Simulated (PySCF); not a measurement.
`C=C[CH2][AlH2-][NH3+]`. Theory: PySCF, PBE0-D3(BJ)/def2-SVP geometry optimisation, gas phase.

```
atom  x, y, z in Å
C1    -1.6345    1.0890   -0.3578
C2    -1.0682   -0.0520   -0.8019
C3    -0.6956   -1.2312   -0.0057
Al4    1.2654   -1.0839    0.4713
N5     1.2391    0.8778    1.0633
H6    -1.8281    1.9284   -1.0304
H7    -2.0013    1.1812    0.6718
H8    -0.7721   -0.0804   -1.8606
H9    -1.2775   -1.3072    0.9287
H10   -0.8222   -2.1670   -0.5744
H11    2.2711   -1.0238   -0.7791
H12    1.7246   -1.8464    1.8071
H13    2.0677    1.4036    0.7858
H14    0.4215    1.2924    0.5823
H15    1.1137    1.0017    2.0680
```

(1) Where is the centre of mass (commonest isotopes), and what is the radius of gyration?

(2) What is the longest distance between nuclei?

(3) Work out the bond lengths C1–H6, C2–C3, C2–H8, C3–Al4, Al4–H11, N5–H13, N5–H15 in pm.

(4) How far apart are these pairs, which share no bond: C2···H13, C3···H8, Al4···H15, N5···H6, H7···H8?

(5) What are the angles H6–C1–H7, C2–C1–H6, Al4–C3–H10, N5–Al4–H12, C3–Al4–N5, Al4–N5–H13?

(6) How far are the heavy atoms from their best plane (unweighted least squares)?

(7) Give the dihedral angles H11–Al4–N5–H15, C2–C3–Al4–H11, C3–Al4–N5–H13, H7–C1–C2–C3, H10–C3–Al4–H12, H12–Al4–N5–H15.

(8) Write the matrix of distances between heavy atoms (Å, lower triangle).

Results:

(1) Mass 87.063 u; centre at (0.133, -0.217, 0.187) Å; Rg = √(Σ m r²/M) = 1.774 Å. As Ia + Ib + Ic = 2 Σ m r², the three principal moments sum to 548.1 u·Å².

(2) H6···H12, 5.91 Å; the next longest distance is 5.06 Å.

(3) For C1–H6 the difference vector is (-0.1936, 0.8394, -0.6726) Å, of length 1.0929 Å. C1–H6 109.3; C2–C3 147.1; C2–H8 110.0; C3–Al4 202.4; Al4–H11 160.6; N5–H13 102.0; N5–H15 102.0 pm.

(4) C2···H13 3.804 Å (4 bonds apart); C3···H8 2.184 Å (2 bonds apart); Al4···H15 2.631 Å (2 bonds apart); N5···H6 3.859 Å (5 bonds apart); H7···H8 3.085 Å (3 bonds apart).

(5) From the scalar product of the two bond vectors; for H6–C1–H7 it is -0.5441 Å² over 1.0929 × 1.0969 Å², cos θ = -0.4539. H6–C1–H7 117.0°; C2–C1–H6 121.4°; Al4–C3–H10 107.1°; N5–Al4–H12 102.6°; C3–Al4–N5 97.2°; Al4–N5–H13 113.9°.

(6) 0.242 Å rms; C1 0.11, C2 0.37, C3 0.34, Al4 0.16, N5 0.07 Å (magnitudes).

(7) H11–Al4–N5–H15 -148° (anticlinal); C2–C3–Al4–H11 -60° (synclinal); C3–Al4–N5–H13 -141° (anticlinal); H7–C1–C2–C3 -9° (synperiplanar); H10–C3–Al4–H12 -85° (synclinal); H12–Al4–N5–H15 -24° (synperiplanar). Dihedral signs follow IUPAC: positive where, seen along the central bond, the front bond turns clockwise onto the rear one.

(8) 
```
C1    0.000
C2    1.349  0.000
C3    2.528  1.471  0.000
Al4   3.717  2.852  2.024  0.000
N5    3.213  3.109  3.055  2.049  0.000
```

Not checked by PBE0-D3(BJ)/def2-SVP frequencies. One conformer, not necessarily the lowest.

Time and hardware: the PBE0-D3(BJ)/def2-SVP geometry optimisation behind this (15 atoms in its input) took 84 s on one thread of Arm Neoverse V1, with a peak memory of 0.58 GiB. The host was shared with other jobs.
